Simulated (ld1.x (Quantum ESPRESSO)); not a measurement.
## Pm (Z = 61) TM: all-electron and pseudo phase curves

ld1.x (Quantum ESPRESSO) 7.5 input, shortened:

```
&input
   title='Pm', zed=61., rel=1, dft='PZ', iswitch=3,
   config='[Xe] 4f4 5d1 6s2 6p0'
 /
 &inputp
   pseudotype=2, tm=.true., lloc=0,
   nlcc=.true., rcore=1.00
 /
3
5P  2  1   6.00   0.00  2.30  2.30  0.0
5D  3  2   1.00   0.00  2.95  2.95  0.0
5S  1  0   2.00   0.00  1.90  1.90  0.0
 &test
   configts(1)='5s2 5p6 5d1 6s2 6p0'
 /
```

Occupied shells without a wave of their own: 6s. They enter only through the test configuration that unscreens the potential, and ld1.x also counts them in the model core charge.

The phase is arctan(r·u′/u) with u = r·R(r), unwrapped; energies in Ry, scanned from -5 to 5 Ry. A pole is an energy at which the radial function vanishes at the test radius. The pseudo phase is shifted by a multiple of π to meet the all-electron one at the reference energy, and phase errors are pseudo minus all-electron; the curves can meet again beyond the range given. Levels narrower than the energy grid can be missing from the lists of poles.

```
channel  radius (bohr)  reference energy (Ry)  poles, all-electron  poles, pseudo  unbroken range about the reference energy with phases within 0.05 rad  phase error 1 Ry above the reference energy (rad)
      s           3.18                  -3.33          -3.30, 1.89    -3.30, 1.46                                                             below -0.7                                             -0.001
      p           3.18                  -1.87          -1.76, 3.01    -1.76, 2.87                                                              below 0.3                                             -0.002
      d           3.18                  -0.22                 0.36     0.36, 4.93                                                              below 2.2                                             -0.001
```

The potential misses its own reference levels by up to 0.3 eV. ld1.x takes every shell without a wave as core, so the model core holds the 6s electrons as well and exchange and correlation see them twice. This cancels in the reference configuration, but the file is broken for other ones, and its errors say nothing about a proper core correction.

Phases in the p channel:

```tsv
E (Ry)	all-electron	pseudo
-5.00	1.419	1.419
-4.74	1.413	1.413
-4.48	1.408	1.408
-4.22	1.401	1.401
-3.96	1.394	1.394
-3.70	1.385	1.385
-3.44	1.375	1.375
-3.18	1.362	1.362
-2.92	1.344	1.344
-2.66	1.319	1.319
-2.40	1.272	1.272
-2.14	1.124	1.123
-1.88	-1.248	-1.248
-1.62	-1.676	-1.677
-1.36	-1.754	-1.755
-1.10	-1.803	-1.804
-0.84	-1.848	-1.850
-0.58	-1.901	-1.905
-0.32	-1.973	-1.979
-0.06	-2.083	-2.095
0.20	-2.277	-2.306
0.46	-2.671	-2.744
0.72	-3.380	-3.491
0.98	-3.982	-4.053
1.24	-4.282	-4.322
1.50	-4.435	-4.462
1.76	-4.526	-4.546
2.02	-4.586	-4.603
2.28	-4.630	-4.645
2.54	-4.664	-4.678
2.80	-4.692	-4.706
3.06	-4.717	-4.731
3.32	-4.739	-4.754
3.58	-4.760	-4.776
3.84	-4.782	-4.800
4.10	-4.804	-4.825
4.36	-4.829	-4.855
4.62	-4.859	-4.892
4.88	-4.895	-4.941
```

Timing: the calculation behind this took 3.2 s (wall time) on one thread (processor not recorded).
